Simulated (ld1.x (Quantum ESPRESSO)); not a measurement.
## Logarithmic derivatives: lanthanum (La), ultrasoft

ld1.x (Quantum ESPRESSO) 7.5 input, shortened:

```
&input
   title='La', zed=57., rel=1, dft='PBE', iswitch=3,
   config='[Xe] 4f0 5d1 6s2 6p0'
 /
 &inputp
   pseudotype=3, tm=.true., lloc=-1, rcloc=1.45,
   nlcc=.false.,
   which_augfun='PSQ', rmatch_augfun_nc=.true.
 /
8
5S  1  0   2.00   0.00  2.00  2.30  0.0
6S  2  0   2.00   0.00  2.00  2.30  0.0
5P  2  1   6.00   0.00  2.65  3.30  0.0
6P  3  1   0.00   0.00  2.65  3.30  0.0
5D  3  2   1.00   0.00  2.90  3.20  0.0
5D  3  2   0.00   1.90  2.90  3.20  0.0
4F  4  3   0.00   0.00  1.75  1.85  0.0
4F  4  3   0.00   3.70  1.75  1.85  0.0
 &test
   configts(1)='4f0 5s2 5p6 5d1 6s2 6p0'
 /
```

The phase is arctan(r·u′/u) with u = r·R(r), unwrapped; energies in Ry, scanned from -5 to 5 Ry. A pole is an energy at which the radial function vanishes at the test radius. The pseudo phase is shifted by a multiple of π to meet the all-electron one at the reference energy, and phase errors are pseudo minus all-electron; the curves can meet again beyond the range given. Levels narrower than the energy grid can be missing from the lists of poles.

| channel | radius (bohr) | reference energy (Ry) | poles, all-electron | poles, pseudo | unbroken range about the reference energy with phases within 0.05 rad | phase error 1 Ry above the reference energy (rad) |
| --- | --- | --- | --- | --- | --- | --- |
| s | 3.58 | -0.27 | -2.84, 1.35 | -2.84, 1.34 | below 3.0 | -0.001 |
| p | 3.58 | -0.10 | -1.58, 2.25 | -1.57, -0.80, 0.85 | -0.5 to 0.1 | -0.445 |
| d | 3.58 | -0.23 | 0.19, 3.89 | 0.18, 3.55 | below 3.8 | -0.003 |
| f | 3.58 | -0.32 | -0.29, 2.25 | -0.29, 2.25 | the whole range | -0.001 |

Note: ghost state, extra bound levels that the all-electron valence spectrum of the same l lacks: s at -197.5 eV (p not tested). A true bound ghost makes a file unfit for plane-wave use. Its overlap operator is not positive definite in a basis up to 400 Ry (lowest eigenvalue p -0.55), so the file is unfit for use: the generalised eigenproblem breaks down once the basis is large enough, and its test numbers describe a broken file.

Phases in the s channel:

```
E (Ry)  all-electron  pseudo
 -5.00         1.435   1.435
 -4.48         1.425   1.425
 -3.96         1.413   1.413
 -3.44         1.393   1.393
 -2.92         1.214   1.214
 -2.40        -1.763  -1.763
 -1.88        -1.808  -1.808
 -1.36        -1.875  -1.875
 -0.84        -2.026  -2.026
 -0.32        -2.663  -2.663
  0.20        -4.227  -4.228
  0.72        -4.577  -4.578
  1.24        -4.694  -4.697
  1.76        -4.767  -4.771
  2.28        -4.835  -4.845
  2.80        -4.933  -4.964
  3.32        -5.178  -5.370
  3.84        -6.539  -7.189
  4.36        -7.505  -7.633
  4.88        -7.688  -7.748
```

Run time: the calculation behind this took 2.9 s on one thread (processor not recorded).
